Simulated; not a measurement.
Reactions of ClH5SSi2, SMILES `[SiH3]S[SiH2]Cl`.

Isolated molecules relaxed with PBE0-D4/def2-TZVP; ΔE leaves out vibrations. CCSD(T)/CBS adds triple-zeta CCSD(T) − MP2 to the extrapolated MP2 energy (def2 sets, frozen cores). This one scheme is used for every species. Double bonds are as drawn, so ΔE can hold a change between cis and trans. Functionals use def2-TZVPP. No spin–orbit coupling; open shells (•) take unrestricted orbitals. Elements past krypton have def2 core potentials. For Ge, In, Sb, Sn outer-core shells are correlated without core-valence functions, which leaves a few kJ/mol of doubt a bond. Scalar relativity is left out up to krypton. Each species was taken in one conformer, which may not be the lowest.

```csv
reaction,MP2/CBS(def2) (eV),B2PLYP (eV),HF/CBS(def2) (eV),r2SCAN-D4 (eV)
`[SiH3]S[SiH2]Cl` + `[NH2][SbH][OH]` → `[OH][SbH][NH][SiH3]` + `S[SiH2]Cl`,0.04,-0.03,-0.09,0.06
`[SiH3]S[SiH2]Cl` + `N[CH2][GeH]([OH])[F]` → `F[SiH2]S[SiH2]Cl` + `N[CH2][GeH2][OH]`,-0.61,-0.56,-0.57,-0.55
`[SiH3]S[SiH2]Cl` + `C[O][In]([CH3])[NH2]` → `CO[SiH2]S[SiH3]` + `[CH3][In]([NH2])[Cl]`,-1.04,-1.10,-1.34,-1.09
`[SiH3]S[SiH2]Cl` + NH₃ → `N[SiH2]S[SiH3]` + HCl,0.51,0.45,0.43,0.48
`[SiH3]S[SiH2]Cl` + `O[Si@@H](F)[C@@H]1CO1` → `O[SiH](F)[SiH2]Cl` + `[SiH3]SC1CO1`,1.40,1.26,1.31,1.25
`[SiH3]S[SiH2]Cl` + `N/C=[CH]/[SnH3]` → `N/C=C/[SiH2]Cl` + `[SiH3][S][SnH3]`,-0.34,-0.39,-0.49,-0.40
`[SiH3]S[SiH2]Cl` + `OC=C(F)F` → `F[SiH2]S[SiH3]` + `O/C=C(/F)Cl`,-0.69,-0.63,-0.51,-0.57
`[SiH3]S[SiH2]Cl` + `O[SiH2]O` → `O[SiH](O)[SiH2]Cl` + `[SiH3]S`,1.02,0.86,0.85,0.85
`[SiH3]S[SiH2]Cl` + `N=C(O)CCO` → `N=C(O)C[SiH2]Cl` + `OCS[SiH3]`,0.88,0.81,0.82,0.82
`[SiH3]S[SiH2]Cl` + `[CH3]`• → `[SiH2]S[SiH2]Cl`• + CH₄,-0.80,-0.78,-0.42,-0.77
```

**Question.** Give the CCSD(T)/CBS values in the same order. (Best estimate.)

**Answer.** The program gave: 0.01, -0.59, -1.06, 0.47, 1.31, -0.35, -0.63, 0.89, 0.85, -0.74 eV.

Largest T1 diagnostic: 0.015, for `C[O][In]([CH3])[NH2]`.

Wall-clock times of runs on species here (2 to 13 atoms): PBE0-D4/def2-TZVPP single point (31 runs), 0.2 to 7.5 s each on 2 to 4 threads, plus one NVIDIA H100 GPU for 2 of the runs; PBE0-D4/def2-TZVP vibrational analysis (19 runs), 1.5 s to 8.5 min each on 2 to 4 threads, plus one NVIDIA H100 GPU for one of the runs. They ran on various AMD EPYC and Arm Neoverse processors (where recorded). Some hosts and some GPUs were shared, so the times are rough. The program was a development build.
